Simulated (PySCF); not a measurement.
C4HF3O.
SMILES with atom numbers: `[O:1]=[CH:2][C:3]#[C:4][C:5]([F:6])([F:7])[F:8]` (hydrogens: H9 on C2)

Cartesian coordinates in Å at the PBE0-D3(BJ)/def2-SVP level; atoms count from 1:
```xyz
9
C4HF3O angstrom
O      3.0669   -0.6205    0.5143
C      2.3316    0.1130   -0.0896
C      0.8806    0.0236   -0.0238
C     -0.3285   -0.0234    0.0143
C     -1.7984   -0.0927    0.0637
F     -2.2235   -1.2782   -0.3610
F     -2.2356    0.0883    1.3058
F     -2.3448    0.8436   -0.7077
H      2.7097    0.9292   -0.7498
```

The closed-shell ground state was solved at several levels (PySCF, density fitting, gas phase, non-relativistic).

```
        level  basis functions  HOMO (eV)  LUMO (eV)  gap (eV)  dipole (D)
PBE0/pcSseg-1              141      -8.74      -2.83      5.91        1.91
  B3LYP/pcJ-1              226      -8.46      -3.04      5.42        1.90
```

Task: What might CAM-B3LYP/def2-SVPD (180 basis functions) give for the same quantities?

Result: HOMO -10.34 eV, LUMO -1.80 eV, gap 8.54 eV, dipole 1.99 D.

Task: Over all these levels, which gives the widest orbital gap and which the narrowest?

Result: CAM-B3LYP/def2-SVPD (range-separated hybrid) has the widest, 8.54 eV, and B3LYP/pcJ-1 (global hybrid, 20 % exact exchange) the narrowest, 5.42 eV. Functional and basis both differ between the two, so the spread mixes both effects.

Task: How far do the dipole and the HOMO energy spread over the levels?

Result: The dipole runs from 1.90 to 1.99 D (mean 1.93 D) and the HOMO from -10.34 to -8.46 eV.

Wall-clock times with 9 atoms in the input: PBE0/pcSseg-1 NMR shielding, 22 s; B3LYP/pcJ-1 indirect spin-spin coupling, 1.7 min; TDDFT CAM-B3LYP/def2-SVPD, 4.2 min. They ran on one thread of Arm Neoverse N1. The times give a sense of scale, and aren't a controlled comparison. The hosts were shared, so the times are rough.
